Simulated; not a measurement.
Starting geometry of a relaxation: C4B2, start arrangement: chair, atoms in the order B-C-C-B-C-C.

```xyz
6

B      1.4640     0.0000     0.2648
C      0.7320     1.2679    -0.2648
C     -0.7320     1.2679     0.2648
B     -1.4640     0.0000    -0.2648
C     -0.7320    -1.2679     0.2648
C      0.7320    -1.2679    -0.2648
```
Charge 0, spin multiplicity 1.

Level of theory: PBE0-D3(BJ)/def2-TZVP, restricted.

After 9 energy evaluations the energy has fallen by 99.6 kcal/mol and the network of the start is kept, and the end is three-dimensional, 6 bonds (2 B with 2 neighbours, 4 C with 2 neighbours). The end point (C2h): saddle of order 2, 239i, 226i cm⁻¹. The lowest imaginary mode moves mainly the four carbon atoms, and the two boron atoms less. The symmetry of the start probably held the run here.
Displaced along the imaginary mode, the structure relaxes by a further 1.93 kcal/mol and now the bonds are those of the previous point: three-dimensional, 6 bonds (2 B with 2 neighbours, 4 C with 2 neighbours) (now against before: the four angles at carbon, equal before, have split into a narrower and a wider pair). The end point (Ci): minimum.

Final geometry:
Bonds (Å): B1–C2 1.421, B1–C6 1.446, C2–C3 1.278, C3–B4 1.446, B4–C5 1.421, C5–C6 1.278; angles (°): C2–B1–C6 130.5, B1–C2–C3 96.5, C2–C3–B4 130.9, C3–B4–C5 130.5, B4–C5–C6 96.5, B1–C6–C5 130.9.

Another start of this set ends 24.7 kcal/mol lower at this level (planar, 9 bonds (1 B with 3 neighbours, 1 B with 5 neighbours, 2 C with 2 neighbours, 2 C with 3 neighbours); C2v). The multiplicity was held at 1; other spin states were not compared, and one may lie lower. Bonds are judged by distance (1.2 times the sum of covalent radii, 1.32 for bridging hydrogen, 1.5 where pieces are held stiffly; atoms across a flat four-ring of two O, N, S or halogen bridges, and doubly bridged s-block atoms, are not joined).
